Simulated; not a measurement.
In(Cl)2(OH)(OH2) (Cl₂H₃InO₂), SMILES O.[OH][In]([Cl])[Cl] (of its parts, which are bonded in the computed structure), neutral, multiplicity 1.

Geometry optimised at PBE0-D3(BJ)/def2-SVP. The def2 effective core potentials stand for the cores of In; spin–orbit coupling is left out. One conformer was computed; it need not be the lowest.

Two levels are set side by side: PBE/def2-SVPD and CAM-B3LYP/def2-SVPD. Energy differences of separate SCF runs at the same geometry; the states with an electron removed or added have multiplicity 2 and 2. Differences are taken from unrounded values.

```json
[
 {"quantity": "vertical ionisation energy (eV)", "PBE": "10.28"},
 {"quantity": "vertical electron affinity (eV)", "PBE": "0.87"},
 {"quantity": "vertical singlet–triplet gap (eV)", "PBE": "4.40"}
]
```

Task: These are the PBE values. What does CAM-B3LYP give? (The exact figures need the calculation; the answer reports its results.)

Result: 
| quantity | CAM-B3LYP | PBE minus CAM-B3LYP |
|---|---|---|
| vertical ionisation energy (eV) | 11.39 | -1.11 |
| vertical electron affinity (eV) | 0.71 | 0.17 |
| vertical singlet–triplet gap (eV) | 5.42 | -1.02 |
